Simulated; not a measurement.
Ga3+, configuration [Ne] 3s1 3p6 3d10 4d1 (not the ground configuration).

Calculated with a radial shooting solver on a logarithmic mesh with Libxc functionals: Dirac Kohn-Sham, BLYP, spin-unpolarised, spherical densities, point nucleus; open shells fill j = l - 1/2 first.

Energy parts (hartree):
| part | energy |
|---|---|
| total | -1935.94852 |
| kinetic | 1974.29121 |
| electron-nucleus | -4623.03170 |
| Hartree | 787.05640 |
| exchange-correlation | -74.26443 |

Orbitals (lengths in bohr, moments of r in powers of bohr; <r^-3> diverges for s and p1/2):
\begin{tabular}{lrrrrrr}
orbital & occ. & eigenvalue (hartree) & <1/r> & <r^-3> & <r^4> & small-component weight \\ \hline
1s1/2 & 2 & -377.9637 & 31.31 & - & 0.00002597 & 1.26e-02 \\
2s1/2 & 2 & -48.25049 & 6.886 & - & 0.005426 & 2.41e-03 \\
2p1/2 & 2 & -42.95116 & 6.849 & - & 0.003833 & 2.40e-03 \\
2p3/2 & 4 & -41.93211 & 6.674 & 862.5 & 0.004077 & 2.36e-03 \\
3s1/2 & 1 & -7.22756 & 2.210 & - & 0.3734 & 5.54e-04 \\
3p1/2 & 2 & -5.50414 & 2.086 & - & 0.4598 & 5.06e-04 \\
3p3/2 & 4 & -5.36728 & 2.045 & 116.8 & 0.4882 & 4.95e-04 \\
3d3/2 & 4 & -2.45289 & 1.742 & 13.07 & 1.092 & 3.77e-04 \\
3d5/2 & 6 & -2.43415 & 1.731 & 12.73 & 1.117 & 3.74e-04 \\
4s1/2 & 0 & -1.56841 & 0.7144 & - & 22.75 & 9.23e-05 \\
4p1/2 & 0 & -1.19910 & 0.6190 & - & 39.77 & 7.27e-05 \\
4p3/2 & 0 & -1.18507 & 0.6113 & 12.08 & 41.46 & 7.15e-05 \\
4d3/2 & 1 & -0.69019 & 0.4382 & 1.017 & 159.2 & 4.31e-05 \\
4d5/2 & 0 & -0.68874 & 0.4374 & 0.9995 & 160.6 & 4.30e-05 \\
4f5/2 & 0 & -0.38587 & 0.2553 & 0.02785 & 767.1 & 1.39e-05 \\
4f7/2 & 0 & -0.38586 & 0.2553 & 0.02784 & 767.3 & 1.39e-05 \\
\end{tabular}

The highest occupied level is 4d3/2 at -18.781 eV. The configuration is held as typed, so some empty levels lie below it. The density falls to 0.001 e/bohr^3 at r = 3.97 bohr.

Cost: the calculation behind this needed 0.1 s (wall time) on one thread (processor not recorded).
